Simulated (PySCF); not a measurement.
Compound: C₃H₉NSSi₂.
SMILES: `C[Si@](SC)(C#N)[SiH3]`

Theory: TDDFT CAM-B3LYP/def2-SVPD, vertical, gas phase, core orbitals frozen in the response in PySCF 2.14.0, density-fitted response routines. Geometry: GFN2-xTB, one conformer, isolated molecule. Torsions of this conformer, `[CH3:1][S:2][Si@:3]([CH3:4])([SiH3:5])[C:6]#[N:7]`: C1–S2–Si3–C4 -163°.

Each state is given a Gaussian of 0.3 eV full width at half maximum, with ε(max) = 2.175×10⁸ f / Δν̃ (Δν̃ the width in cm⁻¹). The cross-section is σ = 3.8235×10⁻²¹ ε cm², given in Mb (10⁻¹⁸ cm²). The width is an assumption, not a result. The curve ends short of the highest state used, and states not computed would add to its high-energy end.

| λ (nm) | σ (Mb) |
| --- | --- |
| 193.1 | 6.68 |
| 195.2 | 5.45 |
| 197.4 | 4.70 |
| 199.6 | 3.66 |
| 201.7 | 2.38 |
| 203.9 | 1.20 |
| 206.1 | 0.50 |
| 208.2 | 0.24 |
| 210.4 | 0.26 |
| 212.6 | 0.46 |
| 214.7 | 0.71 |
| 216.9 | 0.92 |
| 219.1 | 0.96 |
| 221.2 | 0.83 |
| 223.4 | 0.60 |
| 225.6 | 0.37 |
| 227.7 | 0.24 |
| 229.9 | 0.25 |
| 232.1 | 0.46 |
| 234.2 | 0.92 |
| 236.4 | 1.71 |
| 238.6 | 2.75 |
| 240.7 | 3.77 |
| 242.9 | 4.56 |
| 245.1 | 4.83 |
| 247.2 | 4.53 |
| 249.4 | 3.77 |
| 251.6 | 2.79 |
| 253.7 | 1.90 |
| 255.9 | 1.15 |
| 258.1 | 0.63 |
| 260.2 | 0.32 |
| 262.4 | 0.15 |
| 264.5 | 0.07 |
| 266.7 | 0.03 |
| 268.9 | 0.01 |

(1) Locate the maxima and give the states behind the curve.

(2) Coming from long wavelengths, where does ε first pass 100 L mol⁻¹ cm⁻¹?

(3) Does any computed singlet lie in the visible range?

(4) On this curve, what absorbance would a 10⁻⁴ mol/L sample give at 222 nm over a 1 cm path?

Answers

(1) 245 nm (5.06 eV), ε about 1300, made up of S1 (100%); 218 nm (5.68 eV), ε about 250, made up of S2 (100%) (ε in L mol⁻¹ cm⁻¹; maxima over ε = 5, shares over 10%). At its high-energy end, 6.42 eV, the curve is still rising (ε about 1700, from S3 and S4). The states used: S1 5.06 eV (f 0.014); S2 5.67 eV (f 0.0028); S3 6.28 eV (f 0.012); S4 6.56 eV (f 0.021); S5 6.75 eV (f 0.017); S6 6.82 eV (f 0.095); S7 7.00 eV (f 0.035); S8 7.02 eV (f 0.0036).

(2) At about 260 nm (4.78 eV), 0.29 eV below S1.

(3) No computed singlet lies in the visible range (380 to 750 nm); the lowest, at 245 nm, stands 1.80 eV above its violet end (3.26 eV).

(4) 222 nm is 5.585 eV, where ε is about 200 L mol⁻¹ cm⁻¹, so A = ε c l ≈ 0.02 (Beer–Lambert, with the gas-phase spectrum and the assumed width).

Hardware: an Arm Neoverse N1 with one thread, no GPU, shared host. Cost: 1.7 min, 1.0 GiB resident at most.
